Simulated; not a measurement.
# Relative stability

The two ends of one reaction step of CH₅BF₂O, closed shell (PBE0-D4/def2-TZVP).

A:

```xyz
10
angstrom
B -0.5857 -0.1604 -0.3258
O 0.9726 1.1706 -0.6242
F -0.4416 -0.7767 -1.5144
F -1.5439 0.7854 -0.3012
H 0.5334 2.0255 -0.6865
C -0.1275 -0.8617 0.9936
H 1.2811 0.9644 -1.5129
H -0.0388 -0.1562 1.8211
H 0.8245 -1.3804 0.8706
H -0.8741 -1.6104 1.2797
```

B:

```tsv
atom	x (Å)	y (Å)	z (Å)
B1	-0.4267	0.1308	-1.6099
O2	0.4545	1.1415	-1.7233
F3	-0.0447	-1.0971	-1.8957
F4	-1.6839	0.3267	-1.2308
H5	1.0196	0.2314	1.1773
C6	0.3226	-0.4988	1.5890
H7	0.0841	1.9972	-1.4944
H8	0.5783	-0.6920	2.6303
H9	0.3915	-1.4273	1.0223
H10	-0.6954	-0.1123	1.5351
```

Program: an electronic-structure code. Basis: def2-TZVPP. Cores are frozen in the correlated methods. B3LYP uses VWN-RPA correlation.

(1) Which structure is lower at CCSD(T), and by how much? (To be estimated.)

T1 diagnostic: at most 0.012.

## Answers

(1) Computed: B, by 24.18 kcal/mol (electronic energy, against the other). By their contacts, A is a complex of CH₃BF₂ ([CH3][B]([F])[F]) + H₂O and B is a complex of BHOF₂ ([OH][B]([F])[F]) + CH₄.

All methods give the same order:

| method | E(B) − E(A) (kcal/mol) |
| --- | --- |
| SPW92 | -18.83 |
| PBE-D4 | -22.75 |
| BLYP-D4 | -25.25 |
| r2SCAN-D4 | -23.83 |
| B97M-V | -25.08 |
| PBE0-D4 | -23.28 |
| B3LYP-D4 | -25.47 |
| r2SCAN0-D4 | -24.05 |
| BHLYP-D4 | -26.04 |
| CAM-B3LYP-D4 | -24.91 |
| wB97X-V | -23.47 |
| wB97M-V | -23.14 |
| B2PLYP | -25.55 |
| PBE-QIDH | -23.71 |
| RPA on PBE | -24.33 |
| HF | -30.65 |
| MP2 | -24.18 |
| CCSD | -24.96 |
| CCSD(T) | -24.18 |

Labels in which every atom is bracketed show which atoms are joined, not bond orders.

For scale, one of the runs: CCSD(T)/def2-TZVPP, 225 basis functions, launched by `dft run in.yaml --threads 4 --pin off --events-out ev --progress --plain --max-ram 9574MiB`. Time: 2.1 min of wall clock on 4 CPU threads of an Arm Neoverse V1; the host was shared. Peak host memory: 4.1 GiB.
